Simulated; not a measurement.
Species: CH$_{4}$BO$_{3}$ (charge -1, singlet). It need not be the lowest isomer of its formula. Whether it binds its extra electron was not tested at this geometry. 
Structure (B3LYP-D3(BJ)/def2-TZVP minimum search):
```xyz
9

C     -1.7937     0.4430     0.3240
O     -0.4477     0.4840     0.7002
B      0.4855    -0.1734    -0.1765
O      0.2070    -0.7972    -1.2746
O      1.7997    -0.0154     0.3864
H     -2.1917     1.4621     0.1946
H     -1.9153    -0.1067    -0.6153
H     -2.3997    -0.0455     1.1037
H      2.3689    -0.4718    -0.2402
```
Charge -1, spin multiplicity 1.

Basis-set convergence of Hartree-Fock and MP2 correlation energies (hartree) with the program. Cores are frozen in the correlated levels unless marked. No spin-orbit coupling. Non-relativistic. This anion needs diffuse functions, which these sets lack.

```json
[
 {"basis": "cc-pVDZ", "functions": "90", "E(HF)": "-289.61991", "E(corr, MP2)": "-0.78848"},
 {"basis": "cc-pVTZ", "functions": "206", "E(HF)": "-289.72463", "E(corr, MP2)": "-1.00278"},
 {"basis": "cc-pVQZ", "functions": "395", "E(HF)": "-289.75001", "E(corr, MP2)": "-1.08089"},
 {"basis": "cc-pV5Z", "functions": "675", "E(HF)": "?", "E(corr, MP2)": "?"}
]
```

Question: Complete the blanks.

Answer: 
- cc-pV5Z, E(HF): -289.75690
- cc-pV5Z, E(corr, MP2): -1.11286
